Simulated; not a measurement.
`C[CH2][AlH][TeH]` and `C[CH2][AlH][CH3]` differ in one atom or group.

PBE0-D4/def2-TZVP geometries, multiplicity 1. Each molecule was computed in one conformer, which needn't be the lowest.

Elements past krypton have def2 core potentials.

```json
{"property": "size of the dipole moment (PBE/def2-TZVPP) / D", "`C[CH2][AlH][TeH]`": "1.33"}
{"property": "HOMO energy (PBE/def2-TZVPP) / eV", "`C[CH2][AlH][TeH]`": "-5.71"}
{"property": "HOMO–LUMO gap (PBE/def2-TZVPP) / eV", "`C[CH2][AlH][TeH]`": "3.80"}
{"property": "HOMO energy (B3LYP/def2-TZVPP) / eV", "`C[CH2][AlH][TeH]`": "-6.46"}
{"property": "HOMO energy (ωB97M-V/def2-TZVPP) / eV", "`C[CH2][AlH][TeH]`": "-8.71"}
{"property": "HOMO–LUMO gap (ωB97M-V/def2-TZVPP) / eV", "`C[CH2][AlH][TeH]`": "9.12"}
```

**Question.** Give the same properties after the change, and the shifts. (An estimate is asked.)

**Answer.** Computed: 
```csv
property,`C[CH2][AlH][CH3]`,shift
size of the dipole moment (PBE/def2-TZVPP) / D,0.66,-0.67
HOMO energy (PBE/def2-TZVPP) / eV,-6.06,-0.35
HOMO–LUMO gap (PBE/def2-TZVPP) / eV,4.45,0.65
HOMO energy (B3LYP/def2-TZVPP) / eV,-7.10,-0.64
HOMO energy (ωB97M-V/def2-TZVPP) / eV,-9.52,-0.81
HOMO–LUMO gap (ωB97M-V/def2-TZVPP) / eV,10.22,1.10
```

With PBE0 the HOMO falls by 0.62 eV and the LUMO rises by 0.36 eV, so the gap widens by about 0.98 eV. PBE moves the HOMO by -0.35 eV and ωB97M-V by -0.81 eV. Dipoles are sizes alone; their direction can turn.

B3LYP here is the variant with VWN-RPA as its local correlation; programs differ in this.

Spin–orbit coupling is left out; it splits and shifts lone-pair levels of the heavy atoms by tenths of an eV.

Positive LUMOs are unbound, so they and the gaps depend on the basis.

Wall times of runs on species here (11 to 13 atoms): PBE0-D4/def2-TZVPP single point (2 runs), 2 to 2.5 s each; B97M-V/def2-TZVPP single point, 5.5 s; wB97M-V/def2-TZVPP single point (2 runs), 7.5 to 11 s each; PBE0-D4/def2-TZVP relaxation (2 runs), 31 to 83 s each; PBE0-D4/def2-TZVP vibrational analysis, 2 min. They ran on 4 threads of Arm Neoverse V2 or Intel Xeon at 2.8 GHz. The hosts were shared, so the times are rough. The program was a development build.
